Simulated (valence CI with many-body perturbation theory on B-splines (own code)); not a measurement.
**Energy levels of Mt CV**

Computed by configuration interaction combined with many-body perturbation theory (CI+MBPT): three valence electrons over a frozen Dirac-Fock core [He], a basis of 11 s, 11 p, 10 d, 8 f, 5 g, 2 h functions for each j, with the one-electron correlation potential Σ1, the two-electron term Σ2, the three-electron term Σ3, Breit, model QED; selected CI, second order for the rest, scaled by the run's own slope (own B-spline code, finite nucleus).

The last digits are not significant, and no measured levels were compared; by estimate large intervals hold to a few tenths of a per cent, small ones and those within an open d or f shell to about a per cent.

Levels 136 to 180 of 197, with energies above the lowest level, (2s^2 2p1/2) J=1/2. "Leading %" is the weight of the configuration and term that name the level; weights of strongly mixed levels are sums over their largest components and can fall short. In the jj column 3d3/2^4 stands for four electrons in 3d with j = 3/2. Lifetimes count E1, E2, E3, M1 and M2 decay at the calculated energies, and are blank where another channel may lead or the interval is too uncertain; long ones can be off by a factor of two.

```csv
No.,Configuration,Term,J,E (eV),Leading %,Lifetime,Leading jj,g
136,2s2p5s,⁴P°,1/2,42732,75,1.23 fs,2s 2p1/2 5s (100 %),2.151
137,2s2p3d,²D°,5/2,42743,62,82.8 as,2s 2p3/2 3d5/2 (100 %),1.130
138,2s2p3d,²P°,3/2,42750,68,118 as,2s 2p3/2 3d5/2 (99 %),1.235
139,2s2p5p,⁴D,1/2,42756,64,1.03 fs,2s 2p1/2 5p1/2 (100 %),0.441
140,2s2p5s,⁴P°,3/2,42770,56,1.15 fs,2s 2p1/2 5s (99 %),1.465
141,2s2p5s,²P°,1/2,42778,86,1.24 fs,2s 2p1/2 5s (100 %),0.782
142,2s2p5p,⁴D,3/2,42793,38,814 as,2s 2p1/2 5p1/2 (100 %),1.021
143,2s2p5p,⁴P,1/2,42805,39,1.20 fs,2s 2p1/2 5p1/2 (100 %),1.602
144,2p²3d,⁴D,7/2,43015,48,1.12 fs,2p1/2 2p3/2 3d5/2 (100 %),1.271
145,2p²3d,²G,9/2,43025,66,1.22 fs,2p1/2 2p3/2 3d5/2 (100 %),1.125
146,2p²3d,²P,3/2,43040,48,155 as,2p1/2 2p3/2 3d5/2 (100 %),1.302
147,2p²3d,²F,5/2,43041,41,149 as,2p1/2 2p3/2 3d5/2 (100 %),1.057
148,2s²5p,²P°,3/2,43057,98,5.03 fs,2s^2 5p3/2 (98 %),1.321
149,2p²3d,⁴P,5/2,43061,43,76.4 as,2p1/2 2p3/2 3d5/2 (100 %),1.272
150,2p²3d,²F,7/2,43066,72,75.5 as,2p1/2 2p3/2 3d5/2 (100 %),1.094
151,2s²5d,²D,3/2,43073,98,440 as,2s^2 5d3/2 (98 %),0.787
152,2p²3d,²D,3/2,43090,59,108 as,2p1/2 2p3/2 3d5/2 (100 %),0.917
153,2p²3d,²P,1/2,43094,54,106 as,2p1/2 2p3/2 3d5/2 (100 %),1.284
154,2s²5d,²D,5/2,43209,98,549 as,2s^2 5d5/2 (98 %),1.188
155,2s²5f,²F°,5/2,43217,98,964 as,2s^2 5f5/2 (98 %),0.844
156,2s²5f,²F°,7/2,43279,98,1.03 fs,2s^2 5f7/2 (98 %),1.131
157,2s²5g,²G,7/2,43279,98,1.82 fs,2s^2 5g7/2 (98 %),0.877
158,2p²5s,⁴P,1/2,43293,44,1.27 fs,2p1/2^2 5s (97 %),1.979
159,2p²5p,²P°,1/2,43314,48,587 as,2p1/2^2 5p1/2 (98 %),0.647
160,2s²5g,²G,9/2,43315,98,1.88 fs,2s^2 5g9/2 (98 %),1.099
161,2s2p5p,⁴P,3/2,43360,29,2.60 fs,2s 2p1/2 5p3/2 (100 %),1.346
162,2s2p5d,⁴F°,3/2,43373,54,768 as,2s 2p1/2 5d3/2 (100 %),0.719
163,2s2p5p,²D,5/2,43400,44,5.22 fs,2s 2p1/2 5p3/2 (100 %),1.276
164,2s2p5p,²D,3/2,43401,38,1.79 fs,2s 2p1/2 5p3/2 (100 %),1.265
165,2s2p5p,²P,1/2,43402,44,1.33 fs,2s 2p1/2 5p3/2 (99 %),1.401
166,2s2p5d,²F°,5/2,43412,40,1.41 fs,2s 2p1/2 5d3/2 (100 %),0.957
167,2s2p5d,²D°,3/2,43415,29,450 as,2s 2p1/2 5d3/2 (100 %),0.969
168,2s2p5d,⁴D°,1/2,43417,50,382 as,2s 2p1/2 5d3/2 (99 %),0.506
169,2s2p5d,⁴D°,5/2,43511,27,542 as,2s 2p1/2 5d5/2 (100 %),1.211
170,2s2p5f,⁴G,5/2,43517,43,1.00 fs,2s 2p1/2 5f5/2 (100 %),0.843
171,2s2p5d,²F°,7/2,43550,44,539 as,2s 2p1/2 5d5/2 (100 %),1.194
172,2s2p5d,²F°,5/2,43551,33,542 as,2s 2p1/2 5d5/2 (100 %),1.165
173,2s2p5d,²P°,3/2,43552,40,548 as,2s 2p1/2 5d5/2 (100 %),1.177
174,2s2p5f,²G,7/2,43556,41,1.01 fs,2s 2p1/2 5f5/2 (100 %),0.949
175,2s2p5f,²F,5/2,43557,31,998 as,2s 2p1/2 5f5/2 (100 %),0.888
176,2s2p5f,⁴F,3/2,43557,45,989 as,2s 2p1/2 5f5/2 (100 %),0.699
177,2s2p5f,⁴F,7/2,43579,25,1.05 fs,2s 2p1/2 5f7/2 (100 %),1.136
178,2s2p5g,⁴H°,7/2,43579,41,1.82 fs,2s 2p1/2 5g7/2 (100 %),0.876
179,2s2p5g,⁴F°,9/2,43616,26,1.88 fs,2s 2p1/2 5g9/2 (100 %),1.100
180,2s2p5f,²G,9/2,43618,44,1.05 fs,2s 2p1/2 5f7/2 (100 %),1.148
```

Timing: the calculation behind this needed 42 s of wall time on one thread of AMD EPYC 9R45 (Zen 5). The host was shared with other jobs.
